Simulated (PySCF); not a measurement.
PySCF input (BP86/def2-TZVPD):

```python
from pyscf import gto, scf, dft

mol = gto.M(
    atom='''
    Bi    0.20241205    0.09192565    0.07165577
    F    -1.09530629    0.66388195   -1.26837122
    F    -0.77138265   -1.51164069    0.60754579
    ''',
    basis='def2-tzvpd',
    ecp='def2-tzvp',
    charge=1,
    spin=0,
    verbose=4,
)

mf = dft.RKS(mol, xc='bp86').density_fit(auxbasis='def2-universal-jkfit')
mf.grids.level = 3
mf.conv_tol = 1e-9
mf.max_cycle = 100
mf.max_memory = 1500
mf.kernel()
if not mf.converged:
    mf = mf.newton()
    mf.kernel(mf.make_rdm1())
mf.analyze()
```

Output:

```
ECP def2-tzvp not found for  F
PySCF version 2.14.0

[INPUT] verbose = 4
[INPUT] num. atoms = 3
[INPUT] num. electrons = 40
[INPUT] charge = 1
[INPUT] spin (= nelec alpha-beta = 2S) = 0
[INPUT] symmetry False subgroup None
[INPUT] Mole.unit = angstrom
[INPUT] Symbol           X                Y                Z      unit          X                Y                Z       unit  Magmom
[INPUT]  1 Bi     0.202412050000   0.091925650000   0.071655770000 AA    0.382503338812   0.173714302323   0.135409780545 Bohr   0.0
[INPUT]  2 F     -1.095306290000   0.663881950000  -1.268371220000 AA   -2.069828910613   1.254555064542  -2.396874230080 Bohr   0.0
[INPUT]  3 F     -0.771382650000  -1.511640690000   0.607545790000 AA   -1.457701945741  -2.856586902849   1.148095151233 Bohr   0.0

nuclear repulsion = 127.111113300075
number of shells = 46
number of NR pGTOs = 207
number of NR cGTOs = 136
basis = def2-tzvpd
ecp = def2-tzvp

******** <class 'pyscf.df.df_jk.DFRKS'> ********
method = DFRKS
initial guess = minao
damping factor = 0
level_shift factor = 0
DIIS = <class 'pyscf.scf.diis.CDIIS'>
diis_start_cycle = 1
diis_space = 8
diis_damp = 0
SCF conv_tol = 1e-09
SCF conv_tol_grad = None
SCF max_cycles = 100
direct_scf = False
XC library pyscf.dft.libxc version 7.1.2
    S. Lehtola, C. Steigemann, M. J. T. Oliveira, and M. A. L. Marques,  SoftwareX 7, 1–5 (2018)
XC functionals = bp86
    A. D. Becke,  Phys. Rev. A 38, 3098 (1988)
    J. P. Perdew,  Phys. Rev. B 33, 8822 (1986)
    J. P. Perdew,  Phys. Rev. B 34, 7406–7406 (1986)
radial grids:
    Treutler-Ahlrichs [JCP 102, 346 (1995); DOI:10.1063/1.469408] (M4) radial grids

becke partition: Becke, JCP 88, 2547 (1988); DOI:10.1063/1.454033
pruning grids: <function nwchem_prune>
grids dens level: 3
symmetrized grids: False
atomic radii adjust function: <function treutler_atomic_radii_adjust>
small_rho_cutoff = 0
Set gradient conv threshold to 3.16228e-05
Initial guess from minao.
tot grids = 51968
init E= -380.276423506209
  HOMO = -0.817723719108092  LUMO = -0.716883382467497  gap/eV = 2.74401
cycle= 1 E= -413.556074078794  delta_E= -33.3  |g|= 2.15  |ddm|= 11.8
  HOMO = -0.488850095050115  LUMO = -0.269203171576159  gap/eV = 5.97690
cycle= 2 E= -413.351445484071  delta_E= 0.205  |g|= 2.51  |ddm|= 6.38
  HOMO = -0.490051450744438  LUMO = -0.393244358937626  gap/eV = 2.63426
cycle= 3 E= -414.093061852572  delta_E= -0.742  |g|= 1.16  |ddm|= 2.74
[...]
cycle= 11 E= -414.307307794679  delta_E= -2.63e-10  |g|= 2.52e-06  |ddm|= 3.08e-05
  HOMO = -0.574477007037897  LUMO = -0.424877574797168  gap/eV = 4.07081
Extra cycle  E= -414.30730779467  delta_E= 8.41e-12  |g|= 7.96e-06  |ddm|= 6.07e-06
converged SCF energy = -414.30730779467
**** SCF Summaries ****
Total Energy =                        -414.307307794670294
Nuclear Repulsion Energy =             127.111113300075488
One-electron Energy =                 -894.880793495201715
Two-electron Energy =                  353.462372400455877
Two-electron Coulomb Energy =          391.457164693264303
DFT Exchange-Correlation Energy =      -37.994792292808413
HOMO-LUMO gap [eV] =                     4.070807899075295
**** MO energy ****
MO #1   energy= -24.5063442945637  occ= 2
MO #2   energy= -24.5063379565823  occ= 2
MO #3   energy= -6.1312323615632   occ= 2
MO #4   energy= -3.90877297752309  occ= 2
MO #5   energy= -3.89796325095085  occ= 2
MO #6   energy= -3.89726505855496  occ= 2
MO #7   energy= -1.37066213663137  occ= 2
MO #8   energy= -1.35850450864843  occ= 2
MO #9   energy= -1.33334926673583  occ= 2
MO #10  energy= -1.33267682136763  occ= 2
MO #11  energy= -1.32375857806383  occ= 2
MO #12  energy= -1.28128168103107  occ= 2
MO #13  energy= -1.24030941665416  occ= 2
MO #14  energy= -0.844568248958794 occ= 2
MO #15  energy= -0.635755538369368 occ= 2
MO #16  energy= -0.613031497925196 occ= 2
MO #17  energy= -0.606685464606793 occ= 2
MO #18  energy= -0.58596026035443  occ= 2
MO #19  energy= -0.576580895009205 occ= 2
MO #20  energy= -0.574477007037897 occ= 2
MO #21  energy= -0.424877574797168 occ= 0
MO #22  energy= -0.324163052477128 occ= 0
MO #23  energy= -0.312967513869092 occ= 0
MO #24  energy= -0.165713609701584 occ= 0
MO #25  energy= -0.105560585520506 occ= 0
MO #26  energy= -0.101283313380129 occ= 0
MO #27  energy= -0.096701357516616 occ= 0
MO #28  energy= -0.0833351818140221 occ= 0
MO #29  energy= -0.0711049172833535 occ= 0
MO #30  energy= -0.0708100037827032 occ= 0
MO #31  energy= -0.0675626063649396 occ= 0
MO #32  energy= -0.0624788434393978 occ= 0
MO #33  energy= 0.000437103036300985 occ= 0
MO #34  energy= 0.0162206477027998 occ= 0
MO #35  energy= 0.0202495442494475 occ= 0
MO #36  energy= 0.0343748148927899 occ= 0
MO #37  energy= 0.0402520518288753 occ= 0
MO #38  energy= 0.0448473137047308 occ= 0
MO #39  energy= 0.0885810572468041 occ= 0
MO #40  energy= 0.100032967874974  occ= 0
MO #41  energy= 0.103453980511255  occ= 0
MO #42  energy= 0.109498189871337  occ= 0
MO #43  energy= 0.118881468117356  occ= 0
MO #44  energy= 0.144825036918755  occ= 0
MO #45  energy= 0.156114456505399  occ= 0
MO #46  energy= 0.177633130562026  occ= 0
MO #47  energy= 0.205964103360536  occ= 0
MO #48  energy= 0.239332192748635  occ= 0
MO #49  energy= 0.243327760158553  occ= 0
MO #50  energy= 0.28409997186303   occ= 0
MO #51  energy= 0.285164811682173  occ= 0
MO #52  energy= 0.360726378905884  occ= 0
MO #53  energy= 0.391461388237688  occ= 0
MO #54  energy= 0.410185718181824  occ= 0
MO #55  energy= 0.442624551456966  occ= 0
MO #56  energy= 0.443310338632083  occ= 0
MO #57  energy= 0.446614240180889  occ= 0
MO #58  energy= 0.462490868806887  occ= 0
MO #59  energy= 0.473537623555843  occ= 0
MO #60  energy= 0.473976711702057  occ= 0
MO #61  energy= 0.479233751950448  occ= 0
MO #62  energy= 0.483345855625461  occ= 0
MO #63  energy= 0.517914787273789  occ= 0
MO #64  energy= 0.5591294219033    occ= 0
MO #65  energy= 0.701835044089076  occ= 0
MO #66  energy= 0.728050274236592  occ= 0
MO #67  energy= 0.733991513589844  occ= 0
MO #68  energy= 0.748105008641091  occ= 0
MO #69  energy= 0.75841509705509   occ= 0
MO #70  energy= 0.775471987781015  occ= 0
MO #71  energy= 0.846398228471089  occ= 0
MO #72  energy= 0.855711141365607  occ= 0
MO #73  energy= 0.897423799719315  occ= 0
MO #74  energy= 0.899166684060622  occ= 0
MO #75  energy= 0.902919365231544  occ= 0
MO #76  energy= 0.922965131717716  occ= 0
MO #77  energy= 0.925601818162785  occ= 0
MO #78  energy= 1.11011503137737   occ= 0
MO #79  energy= 1.22347708307264   occ= 0
MO #80  energy= 1.71375486807205   occ= 0
MO #81  energy= 1.77440494571324   occ= 0
MO #82  energy= 1.77788174776362   occ= 0
MO #83  energy= 1.79042964936915   occ= 0
MO #84  energy= 1.81863507637543   occ= 0
MO #85  energy= 1.86093077284784   occ= 0
MO #86  energy= 1.88596951098789   occ= 0
MO #87  energy= 1.9157024914058    occ= 0
MO #88  energy= 1.96799407503312   occ= 0
MO #89  energy= 1.96819505061041   occ= 0
MO #90  energy= 1.97851724505545   occ= 0
MO #91  energy= 1.98645615506535   occ= 0
MO #92  energy= 2.05553739445998   occ= 0
MO #93  energy= 2.11356938148272   occ= 0
MO #94  energy= 2.14278211489847   occ= 0
MO #95  energy= 2.16010830467225   occ= 0
MO #96  energy= 2.45239034598379   occ= 0
MO #97  energy= 2.99799525489759   occ= 0
MO #98  energy= 2.99846049790149   occ= 0
MO #99  energy= 2.99989184994714   occ= 0
MO #100 energy= 3.07241757718132   occ= 0
MO #101 energy= 3.07424211018522   occ= 0
MO #102 energy= 3.32008510839043   occ= 0
MO #103 energy= 3.39565018057029   occ= 0
MO #104 energy= 3.80820489343467   occ= 0
MO #105 energy= 3.87551443277874   occ= 0
MO #106 energy= 6.48755321062408   occ= 0
MO #107 energy= 6.49534070381221   occ= 0
```
